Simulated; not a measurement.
Isolated molecules relaxed with PBE0-D4/def2-TZVP; ΔE leaves out vibrations. CBS: MP2 limit from def2 TZ/QZ plus the TZ coupled-cluster correction, frozen cores. Functionals use def2-TZVPP. B3LYP here is the variant with VWN-RPA as its local correlation; programs differ in this. One conformer a species, not always the lowest.

Reaction (redistribution): `C[Si](F)(Cl)C#N` + `C[SiH2]S[SiH2]Cl` → `C[SiH](F)C#N` + `C[SiH](Cl)S[SiH2]Cl`

`C[Si](F)(Cl)C#N`:

```xyz
9

C    -0.565    0.816    0.796
Si    0.534   -0.430    0.022
F     2.051    0.019    0.088
Cl    0.365   -2.258    0.879
C     0.140   -0.633   -1.770
N    -0.149   -0.731   -2.880
H    -0.443    1.783    0.302
H    -1.608    0.507    0.707
H    -0.324    0.928    1.855
```

`C[SiH2]S[SiH2]Cl`:

Z-matrix (Å, degrees):
```
C
Si 1 1.861
H 1 1.092 2 110.6
H 1 1.092 2 110.5 3 -119.9
H 1 1.093 2 110.4 3 120.1
S 2 2.151 1 111.6 3 60.7
H 2 1.484 1 111.5 3 179.5
H 2 1.491 1 110.7 3 -59.0
Si 6 2.121 2 94.3 1 -94.5
Cl 9 2.050 6 108.2 2 165.3
H 9 1.483 6 110.9 2 47.0
H 9 1.480 6 111.7 2 -76.3
```

`C[SiH](F)C#N`:

```xyz
9

C     0.030    0.744   -1.009
Si   -0.089   -0.725    0.096
F     1.125   -1.724   -0.152
C     0.040   -0.172    1.860
N     0.092    0.208    2.946
H    -0.033    0.442   -2.057
H    -0.788    1.437   -0.801
H     0.974    1.270   -0.853
H    -1.351   -1.481   -0.030
```

`C[SiH](Cl)S[SiH2]Cl`:

Z-matrix (Å, degrees):
```
C
Si 1 1.852
H 1 1.092 2 110.0
H 1 1.093 2 110.1 3 -119.7
H 1 1.092 2 110.7 3 120.1
Cl 2 2.059 1 110.0 3 -60.3
S 2 2.138 1 107.0 3 179.4
H 2 1.478 1 112.9 3 58.1
Si 7 2.125 2 101.4 1 170.9
Cl 9 2.052 7 112.2 2 54.8
H 9 1.476 7 111.7 2 -65.4
H 9 1.478 7 105.4 2 172.9
```

| level | ΔE (kJ/mol) | difference from CCSD(T)/CBS |
| --- | --- | --- |
| PBE-D4 | -4.5 | 1.6 |
| r2SCAN-D4 | -3.3 | 2.8 |
| B3LYP-D4 | -8.1 | -2.0 |
| ωB97X-V | -5.6 | 0.5 |
| ωB97M-V | -5.1 | 1.0 |
| B2PLYP | -5.0 | 1.1 |
| PBE | -2.4 | 3.7 |
| PBE0 | -2.6 | 3.5 |
| HF/def2-TZVPP | -5.8 | 0.3 |
| MP2/def2-TZVPP | -5.8 | 0.3 |
| SCS-MP2/def2-TZVPP | -5.7 | 0.4 |
| CCSD/def2-TZVPP | -4.0 | 2.1 |
| CCSD(T)/def2-TZVPP | -3.9 | 2.2 |
| MP2/def2-QZVPP | -7.1 | -1.0 |
| HF/CBS(def2) | -5.8 | 0.3 |
| CCSD/CBS(def2) | -6.2 | -0.1 |
| CCSD(T)/CBS | -6.1 | 0 |

Largest T1 diagnostic among the species: 0.012.

The D4 term adds −3.7 kJ/mol with B3LYP and −2.1 kJ/mol with PBE0; it sums over pairs of atoms, weighted by their polarisabilities, and B3LYP, whose exchange is more repulsive, gets the larger term.

CCSD(T)/CBS has its own doubt, a few kJ/mol and more with outer-core shells, so smaller differences from it don't rank the levels.

Wall times of runs on species here (9 to 12 atoms): PBE-D4/def2-TZVPP single point (4 runs), 2 to 3.8 s each on 2 to 4 threads, plus one NVIDIA H100 GPU for one of the runs; B3LYP-D4/def2-TZVPP single point (4 runs), 2.4 to 8.5 s each on 2 to 4 threads, plus one NVIDIA H100 GPU for one of the runs; MP2/def2-QZVPP single point (4 runs), 6 to 33 s each on 2 to 4 threads, plus one NVIDIA H100 GPU for 2 of the runs; PBE0-D4/def2-TZVP vibrational analysis (2 runs), 1.8 to 3.3 min each on 2 threads, plus one NVIDIA H100 GPU for one of the runs. They ran on AMD EPYC 7R13 or Intel Xeon 6975P-C (where recorded). Some hosts and some GPUs were shared with other jobs. The program was a development build.
